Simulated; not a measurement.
# A barrier at the coupled-cluster level

Start structure (BH$_{3}$Cl$_{2}$O, closed shell), relaxed at PBE0-D4/def2-TZVP:

```xyz
7
angstrom
B -0.4734 -0.4493 -0.1441
H -0.6710 -1.4728 0.4284
Cl 0.1529 -0.6470 -1.8452
Cl -1.7945 0.7919 0.0541
H 1.4896 0.3893 -0.0443
O 0.8030 0.2580 0.6290
H 0.4935 1.1300 0.9220
```

The step: BHCl₂ ([Cl][BH][Cl]) + H₂O → BHCl₂O ([OH][B]([Cl])[Cl]) + H₂; bonds formed: H2–H5; dative contacts that become bonds: B1–O6; bonds broken: B1–H2, H5–O6. Program: an electronic-structure code. Basis: def2-TZVPP and def2-QZVPP. Cores are frozen in the correlated methods. Extrapolation: Hartree–Fock as exp(−7.88 √X), correlation as X^−2.97. Energies below are by CCSD(T) at an estimated basis limit (MP2 extrapolated from triple and quadruple zeta, plus CCSD(T) − MP2 in triple zeta).

**Question.** What are the electronic barrier and the energy of the step, from the start structure to the end structure? (To be estimated.)

**Answer.** Computed: Barrier 134.2 kJ/mol; step energy -64.4 kJ/mol (downhill); reverse barrier, their difference, 198.5 kJ/mol. Barrier and step energy count from the start structure, the reverse barrier from the end structure.

The saddle point: One imaginary mode of 1412i cm⁻¹.
| pair | start (Å) | saddle (Å) | end (Å) |
| --- | --- | --- | --- |
| B1–O6 | 1.65 | 1.53 | 1.34 |
| H2–H5 | 2.89 | 1.04 | 0.75 |
| B1–H2 | 1.19 | 1.35 | 3.20 |
| H5–O6 | 0.97 | 1.26 | 3.27 |

Zero-point energy (harmonic, PBE0-D4): ZPE is 109.7 kJ/mol at the start and 97.0 kJ/mol at the saddle, so the barrier goes from 134.2 to 121.5 kJ/mol.

First-order rate constant out of the start structure at 298 K by transition-state theory, with harmonic vibrational free energies alone and no tunnelling: ΔA‡ = 123.9 kJ/mol, so k = (kB T/h) exp(−ΔA‡/kB T) ≈ 10^-9 s⁻¹ (an order of magnitude at best: rotation, the number of equivalent paths and anharmonicity are left out).

No T1 diagnostic of these runs exceeds 0.012.

The step is the kind of ligand exchange by which a precursor binds to a hydroxyl group, or is hydrolysed, in atomic layer deposition of oxides.

Labels in which every atom is bracketed show which atoms are joined, not bond orders.

For scale, one of the runs: CCSD(T)/def2-TZVPP, 188 basis functions, launched by `dft run in.yaml --threads 2 --pin off --events-out ev --progress --plain --max-ram 4352MiB`. The run took 51 s on 2 CPU threads of an Arm Neoverse V2 (shared host), with 1.9 GiB of host memory at its peak.
